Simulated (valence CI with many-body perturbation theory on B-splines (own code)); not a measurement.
**Bh¹⁰²⁺: calculated level list**

Computed by valence CI with perturbative core correlation (CI+MBPT): three valence electrons over a frozen Dirac-Fock core [He], a basis of 9 s, 9 p, 8 d, 6 f, 3 g, 1 h functions for each j, with the one-electron correlation potential Σ1 (screened to all orders), the two-electron term Σ2, the three-electron term Σ3, Breit, model QED; selected single and double excitations, second order for the rest, scaled by the run's own slope (own B-spline code, finite nucleus).

No measured spectrum was set against this ion. As an estimate, large intervals hold to a few tenths of a per cent, small ones and those within an open d or f shell to about a per cent.

Levels 1 to 43 of 43, with energies above the lowest level, (2s^2 2p1/2) J=1/2. "Leading %" is the weight of the configuration and term that name the level; weights of strongly mixed levels are sums over their largest components and can fall short, so below about 35 % the name and the second component can differ from the true leading terms, or belong to a minority configuration. In the jj column 3d3/2^4 stands for four electrons in 3d with j = 3/2.

```tsv
No.	Configuration	Term	J	E (Ry)	Leading %	Second component	g	Leading jj
1	2s2.2p	2P°	1/2	0.0	100		0.540	2s^2 2p1/2 (100 %)
2	2s.2p2	4P	1/2	37.6	46	33 % 2s.2p2 2S	1.900	2s 2p1/2^2 (100 %)
3	2s2.2p	2P°	3/2	652.8	99		1.254	2s^2 2p3/2 (99 %)
4	2s.2p2	4P	3/2	678.1	89	8 % 2s.2p2 2D	1.566	2s 2p1/2 2p3/2 (100 %)
5	2s.2p2	2D	5/2	680.9	66	34 % 2s.2p2 4P	1.240	2s 2p1/2 2p3/2 (100 %)
6	2s.2p2	2D	3/2	691.2	60	40 % 2s.2p2 2P	0.930	2s 2p1/2 2p3/2 (100 %)
7	2s.2p2	2P	1/2	691.5	67	33 % 2s.2p2 4P	1.274	2s 2p1/2 2p3/2 (100 %)
8	2p3	2P°	3/2	729.1	50	27 % 2p3 2D°	1.258	2p1/2^2 2p3/2 (99 %)
9	2s.2p2	4P	5/2	1333.0	66	34 % 2s.2p2 2D	1.376	2s 2p3/2^2 (100 %)
10	2s.2p2	2S	1/2	1347.0	67	22 % 2s.2p2 4P	1.871	2s 2p3/2^2 (100 %)
11	2s.2p2	2P	3/2	1347.1	56	33 % 2s.2p2 2D	1.129	2s 2p3/2^2 (100 %)
12	2p3	4S°	3/2	1374.9	56	44 % 2p3 2D°	1.397	2p1/2 2p3/2^2 (100 %)
13	2p3	2D°	5/2	1375.9	100		1.111	2p1/2 2p3/2^2 (100 %)
14	2p3	2P°	1/2	1383.9	100		0.540	2p1/2 2p3/2^2 (100 %)
15	2s2.3s	2S	1/2	1992.0	98		1.950	2s^2 3s (98 %)
16	2s2.3p	2P°	1/2	2003.3	96		0.623	2s^2 3p1/2 (96 %)
17	2s.2p.3s	4P°	1/2	2015.9	87	12 % 2s.2p.3s 2P°	2.340	2s 2p1/2 3s (99 %)
18	2s.2p.3s	4P°	3/2	2018.2	56	44 % 2s.2p.3s 2P°	1.460	2s 2p1/2 3s (100 %)
19	2s.2p.3s	2P°	1/2	2023.4	96		0.571	2s 2p1/2 3s (98 %)
20	2s.2p.3p	4D	1/2	2025.0	72	22 % 2s.2p.3p 2P	0.198	2s 2p1/2 3p1/2 (100 %)
21	2s.2p.3p	4D	3/2	2027.2	38	36 % 2s.2p.3p 2D	1.015	2s 2p1/2 3p1/2 (100 %)
22	2p3	2P°	3/2	2035.0	50	28 % 2p3 2D°	1.251	2p3/2^3 (100 %)
23	2s.2p.3p	4P	1/2	2035.2	44	32 % 2s.2p.3p 2S	1.832	2s 2p1/2 3p1/2 (99 %)
24	2p2.3s	4P	1/2	2059.4	44	32 % 2p2.3s 2S	1.953	2p1/2^2 3s (98 %)
25	2p2.3p	2P°	1/2	2067.4	48	37 % 2p2.3p 4D°	0.614	2p1/2^2 3p1/2 (98 %)
26	2s2.3p	2P°	3/2	2196.3	98		1.299	2s^2 3p3/2 (98 %)
27	2s2.3d	2D	3/2	2202.6	98		0.765	2s^2 3d3/2 (98 %)
28	2s.2p.3p	4P	3/2	2220.1	32	26 % 2s.2p.3p 4D	1.379	2s 2p1/2 3p3/2 (100 %)
29	2s.2p.3p	2D	5/2	2222.6	43	40 % 2s.2p.3p 4D	1.265	2s 2p1/2 3p3/2 (100 %)
30	2s.2p.3p	2D	3/2	2223.5	42	26 % 2s.2p.3p 2P	1.194	2s 2p1/2 3p3/2 (100 %)
31	2s.2p.3p	2P	1/2	2223.8	44	22 % 2s.2p.3p 2S	1.353	2s 2p1/2 3p3/2 (100 %)
32	2s.2p.3d	4F°	3/2	2225.3	65	15 % 2s.2p.3d 2D°	0.586	2s 2p1/2 3d3/2 (100 %)
33	2s.2p.3d	2F°	5/2	2227.9	39	35 % 2s.2p.3d 4F°	0.947	2s 2p1/2 3d3/2 (100 %)
34	2s.2p.3d	2P°	3/2	2229.4	30	26 % 2s.2p.3d 2D°	1.067	2s 2p1/2 3d3/2 (100 %)
35	2s.2p.3d	4D°	1/2	2229.9	51	43 % 2s.2p.3d 2P°	0.463	2s 2p1/2 3d3/2 (100 %)
36	2s2.3d	2D	5/2	2244.6	98		1.168	2s^2 3d5/2 (98 %)
37	2p2.3p	2P°	3/2	2261.9	36	18 % 2p2.3p 4D°	1.294	2p1/2^2 3p3/2 (96 %)
38	2p2.3d	2D	3/2	2266.9	44	31 % 2p2.3d 4F	0.764	2p1/2^2 3d3/2 (98 %)
39	2s.2p.3d	4P°	5/2	2267.6	32	31 % 2s.2p.3d 4D°	1.279	2s 2p1/2 3d5/2 (100 %)
40	2s.2p.3d	2F°	7/2	2270.1	43	34 % 2s.2p.3d 4F°	1.181	2s 2p1/2 3d5/2 (100 %)
41	2s.2p.3d	2F°	5/2	2271.3	43	28 % 2s.2p.3d 2D°	1.058	2s 2p1/2 3d5/2 (100 %)
42	2s.2p.3d	2P°	3/2	2272.0	39	28 % 2s.2p.3d 2D°	1.149	2s 2p1/2 3d5/2 (98 %)
43	2p2.3d	2D	5/2	2309.3	38	17 % 2p2.3d 4D	1.168	2p1/2^2 3d5/2 (98 %)
```

The ionisation energy to 2s2 1S_0 of the next ion comes out as 46871 eV (NIST: 46900 ± 500 eV (theoretical)). All 43 levels together are meant to be complete up to 2312.8 Ry.

Time and hardware: the calculation behind this took 7 s of wall time on one thread of Intel Xeon 6975P-C (Granite Rapids). The host was shared with other jobs.
